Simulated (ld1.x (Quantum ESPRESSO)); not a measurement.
The numbers below are computed, except where a source is named.
Hardness and transferability of assorted potentials

Generated with ld1.x 7.5 (TM, RRKJ, ultrasoft, PAW), atompaw 4.2 or ONCVPSP 4.0.1. The cutoff is in Ry: for ld1.x and atompaw files where the sum of valence levels is converged to 10 mRy in a Bessel basis, for ONCV files where the hardest occupied wave has 1 mHa per electron of residual kinetic energy. The error is the largest all-electron minus pseudo excitation energy over each file’s own four to seven test configurations (ionisations up to +4, promotions, holes and added fractions of an electron), all of which were solved. The labels leave out finer settings (local radius, basis sizes, second energies), which also bear on the numbers. Spin-polarised tests are not counted. The rows are a selection from randomly drawn settings: files with unsolved tests, undetermined cutoffs or missed reference levels are left out.

A true bound ghost makes a file unfit for plane-wave use even where its test errors are small: the radial tests pick states by their node count and pass the ghost by.

| element | potential | cutoff (Ry) | largest error (meV) | bound ghosts |
| --- | --- | --- | --- | --- |
| N | RRKJ, LDA (PZ), scalar-relativistic, rc 0.85/1.15/1.25 (spd), local d, core correction no, reference 2s2 2p2.5 | 90 | +335 | none |
| N | RRKJ, PBE, scalar-relativistic, rc 1.10/1.60 (sp), local s, core correction yes, reference 2s2 2p3 | 50 | +1592 | none |
| Co | ultrasoft, PBEsol, scalar-relativistic, rc 1.15/1.25/1.65 (spd), local smoothed, core correction yes, reference 3s2 3p6 3d7 4s1.75 4p0 | 60 | -75 | none |
| Sb | ultrasoft, PBE, scalar-relativistic, rc 1.90/2.00/1.25 (spd), local smoothed, core correction yes, reference 4d10 5s2 5p3 | 100 | -36 | s |
| Bi | RRKJ, PBEsol, scalar-relativistic, rc 2.00/1.90/1.95 (spd), local d, core correction yes, reference 6s2 6p3 | 40 | -970 | s, p |

Question: Fill in the row for Nb: TM, BP86, scalar-relativistic, rc 2.55/1.70/2.20 (spd), local p, core correction yes, reference 4p6 4d4 5s1 5p0.

Answer: cutoff 40 Ry, largest error +28 meV, bound ghosts: s.

Question: Fill in the row for Cf: PAW, revPBE, scalar-relativistic, rc 2.10/2.30/3.80/1.55 (spdf), local smoothed, core correction yes, reference 5f10 6s2 6p6 6d0 7s1.75 7p0.25.

Answer: cutoff 80 Ry, largest error -79 meV, bound ghosts: none.

Timing: 7 timed runs behind this took 0.57 to 3.5 s of wall time each (median 1.5 s), on one thread (processor not recorded).
